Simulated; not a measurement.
Basis sets compared for AlH2(nPr) (C₃H₉Al). Total charge 0; singlet. Geometry B3LYP-D4/def2-SVP. The program on 2 threads of Intel Xeon Platinum 8375C on a shared host; times are rough, and most runs start from earlier orbitals.

```xyz
13

Al    1.9222   -0.4127   -1.4392
C     0.6720   -0.3912    0.0789
C    -0.6597    0.3563   -0.1008
C    -1.5419    0.3491    1.1491
H     3.2437   -1.2938   -1.3586
H     1.6469    0.4517   -2.7466
H     1.2281    0.0317    0.9421
H     0.4833   -1.4413    0.3808
H    -1.2233   -0.0841   -0.9434
H    -0.4637    1.4017   -0.4011
H    -1.0276    0.8266    2.0003
H    -2.4898    0.8879    0.9850
H    -1.7902   -0.6818    1.4535
```

Another isomer (singlet) lies 1.06 eV lower at PBE0-D4/def2-TZVP; other spin states weren't run for this one.

Binding counts from free atoms (Al doublet, C triplet, H doublet) in the same basis, without a counterpoise term.

| level | functions | energy (Eh) | HOMO (eV) | LUMO (eV) | binding per atom (eV) | wall time |
| --- | --- | --- | --- | --- | --- | --- |
| PBE-D4/def2-SVP | 105 | -361.6656 | -6.30 | -2.04 | 3.73 | 1.7 s |
| PBE0-D4/def2-SVP | 105 | -361.7212 | -7.56 | -1.27 | 3.71 | 1.9 s |

(1) Estimate the rows for PBE-D4/def2-TZVP (with forces), PBE0-D4/def2-TZVP.

Results:

(1) 
```csv
level,functions,energy (Eh),HOMO (eV),LUMO (eV),binding per atom (eV),wall time
PBE-D4/def2-TZVP (with forces),184,-361.8819,-6.33,-2.08,3.70,3.3 s
PBE0-D4/def2-TZVP,184,-361.9315,-7.55,-1.30,3.68,4 s
```
